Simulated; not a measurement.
Ionisation ladder of krypton, from Kr to Kr12+. Each ion is in the ground configuration listed by NIST, and IE = E(next ion) - E(this ion). Method: scalar-relativistic Kohn-Sham, PBEsol, spin-polarised, spherical densities, point nucleus; open shells are filled with parallel spins first; computed with a radial shooting solver on a logarithmic mesh with Libxc functionals.

species      configuration  E (hartree)  IE, Delta-SCF (eV)  -e(HOMO) (eV)     HOMO  <r> HOMO (bohr)  IE, NIST (eV)       kind  error (eV)
Kr                    [Kr]  -2788.47878              14.071          9.240       4p             1.94         14.000       exp.      +0.071
Kr+      [Ar] 3d10 4s2 4p5  -2787.96167              24.396         19.090  4p down             1.83         24.360       exp.      +0.036
Kr2+     [Ar] 3d10 4s2 4p4  -2787.06514              35.408         29.827  4p down             1.74          35.84       exp.      -0.430
Kr3+     [Ar] 3d10 4s2 4p3  -2785.76391              51.112         44.707    4p up             1.65           50.9       exp.      +0.262
Kr4+     [Ar] 3d10 4s2 4p2  -2783.88557              64.276         57.629    4p up             1.59           64.7  semi-emp.      -0.414
Kr5+     [Ar] 3d10 4s2 4p1  -2781.52348              77.735         70.998    4p up             1.54           78.5  semi-emp.      -0.755
Kr6+         [Ar] 3d10 4s2  -2778.66678              109.64         102.33       4s             1.36         109.13     theory        +0.5
Kr7+         [Ar] 3d10 4s1  -2774.63762              127.04         119.49    4s up             1.33         125.80       exp.        +1.2
Kr8+             [Ar] 3d10  -2769.96907              233.13         215.18       3d            0.541            233  semi-emp.        +0.1
Kr9+              [Ar] 3d9  -2761.40165              270.25         251.46  3d down            0.526            268     theory        +2.3
Kr10+             [Ar] 3d8  -2751.47005              309.00         289.41  3d down            0.512            308     theory        +1.0
Kr11+             [Ar] 3d7  -2740.11461              349.26         328.94  3d down            0.499            350     theory        -0.7
Kr12+             [Ar] 3d6  -2727.27972              390.90         369.92  3d down            0.487            391     theory        -0.1

Reference values: NIST Atomic Spectra Database (exp. = measured, semi-emp. = semi-empirical, theory = theoretical value adopted there). Errors are taken from the NIST values before rounding. The ionisation energy per charge of the ion left behind rises most, in proportion, at Kr8+ ([Ar] 3d10), from 15.880 to 25.903 eV. Against the entries that are not theoretical the mean signed error is -0.1 % and the largest -1.2 %. Open shells are spherical and high-spin; term and fine-structure splittings are not resolved.

Cost: 14 timed runs behind this took 0.12 to 3.6 s of wall time each (median 0.16 s), on one thread (processor not recorded).
